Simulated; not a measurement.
Input (B97M-V/def2-TZVPD):

Input:
```yaml
crystal:
  periodic: [false, false, false]
  atoms:
    - {symbol: K, position_ang: [-0.00000000, -0.00000000, -0.77636802]}
    - {symbol: O, position_ang: [0.00000000, 0.00000000, 1.53236270]}
    - {symbol: H, position_ang: [0.00000000, 0.00000000, 2.49209083]}
basis:
  gaussian:
    orbitals: def2-TZVPD
hamiltonian:
  xc: {name: B97M-V}
total_charge: -1
magnetization: {spin_polarized: true, initial_magnetization: 1}
output: {forces: true}
```

End of the output:

```
integrals: 0.04 GiB planned
565 factors; their error is unknown
mean field: 0.41 GiB planned
mean field evaluation 1: about -18349.9591 eV, gradient 6.6e1 eV
mean field evaluation 2: about -18315.8723 eV, gradient 1.3e2 eV
mean field evaluation 4: about -18383.3695 eV, gradient 1.7e1 eV
mean field evaluation 8: about -18381.6765 eV, gradient 4.7e0 eV
mean field evaluation 16: about -18384.8304 eV, gradient 1.6e-3 eV
mean field evaluation 32: about -18383.5976 eV, gradient 2.5e0 eV
mean field evaluation 64: about -18380.3864 eV, gradient 2.5e0 eV
mean field evaluation 96: about -18380.7889 eV, gradient 3.0e-1 eV
mean field evaluation 128: about -18379.8483 eV, gradient 7.5e0 eV
mean field -18384.83038295 eV, -675.6300548879 hartree, gradient 3.9e-5 eV, S^2 0.753281; 8 other end points of the search recorded, 0 dependent functions left out
the calculation of the forces begins
reference -18384.83045411 eV, -675.6300575029 hartree; 15, 14 occupied and 70, 71 virtual orbitals, 565 factors
Total energy: -18384.83045411 eV, -675.6300575029 hartree
Atom 0 at    -0.000000    -0.000000    -0.776368 Å, force    -0.000000    -0.000000    -0.114908 eV/Å
Atom 1 at     0.000000     0.000000     1.532363 Å, force     0.000000     0.000000     0.289027 eV/Å
Atom 2 at     0.000000     0.000000     2.492091 Å, force    -0.000000    -0.000000    -0.174118 eV/Å
Dipole moment:     0.000000    -0.000000     0.255188 e Å
```
